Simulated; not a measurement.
Results of a calculation; reference values are marked as such.
Q: Coulomb parameter of the 3d shell of the cobalt ion Co3+ in the model configuration [Ar] 3d5 4s1, as a second difference U = [E(n + 0.5) + E(n - 0.5) - 2 E(n)] / (0.5)^2 with all orbitals relaxed. "Bare": the charge of the atom changes with n. "Screened": the 4s shell takes up the change at fixed total charge, which measures U(3d,3d) + U(4s,4s) - 2 U(3d,4s). Level of theory: Dirac Kohn-Sham, PBE, spin-unpolarised, spherical densities, finite nucleus; open shells are shared between the two j in proportion to 2j + 1; Fermi nuclear charge, rms radius 3.7875 fm (a radial shooting solver on a logarithmic mesh with Libxc functionals). Estimate both.

A: U(bare) = 20.701 eV, U(screened by 4s) = 5.352 eV.

Timing: 5 timed runs behind this took 0.09 s of wall time each, on one thread (processor not recorded).
